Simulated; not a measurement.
Reactions of CH₃AlCl₂, SMILES `[CH3][Al]([Cl])[Cl]`.

Isolated molecules relaxed with PBE0-D4/def2-TZVP; ΔE leaves out vibrations. CBS: MP2 limit from def2 TZ/QZ plus the TZ coupled-cluster correction, frozen cores. This one scheme is used for every species. Functionals use def2-TZVPP. def2 core potentials past Kr. For I, Se outer-core shells are correlated without core-valence functions, which leaves a few kJ/mol of doubt a bond. Scalar relativity is left out up to krypton. Each species was taken in one conformer, which may not be the lowest.

```tsv
reaction	r2SCAN-D4 (kcal/mol)	CCSD(T)/def2-SVP (kcal/mol)	revPBE-D4 (kcal/mol)	PBE0-D4 (kcal/mol)	CCSD(T)/CBS(def2) (kcal/mol)
`[CH3][Al]([Cl])[Cl]` + `C[SeH]` → `C[Se][Al]([Cl])[Cl]` + CH₄	-27.4	-27.2	-27.1	-27.3	-27.6
`[CH3][Al]([Cl])[Cl]` + `N=C=O` → `O=C=[N][Al]([Cl])[Cl]` + CH₄	-31.9	-35.2	-29.4	-30.6	-32.1
`[CH3][Al]([Cl])[Cl]` + `B[O][AlH][CH3]` → `B[O][Al]([Cl])[Cl]` + `[CH3][AlH][CH3]`	6.9	6.5	7.1	7.0	6.5
`[CH3][Al]([Cl])[Cl]` + `FCI` → `[Cl][Al]([Cl])[I]` + `CCF`	-36.8	-42.7	-34.3	-37.6	-38.1
`[CH3][Al]([Cl])[Cl]` + HI → `[Cl][Al]([Cl])[I]` + CH₄	-33.9	-33.9	-32.7	-33.8	-34.6
```

Largest T1 diagnostic: 0.018, for `N=C=O`.

Wall times of runs on species here (2 to 10 atoms): CCSD(T)/def2-SVP single point (13 runs), 0.2 to 6.5 s each; PBE0-D4/def2-TZVP vibrational analysis (13 runs), 1.7 s to 2.9 min each. They ran on 2 to 4 threads of Arm Neoverse V1 or Arm Neoverse V2 (where recorded). Some hosts were shared with other jobs. The program was a development build.
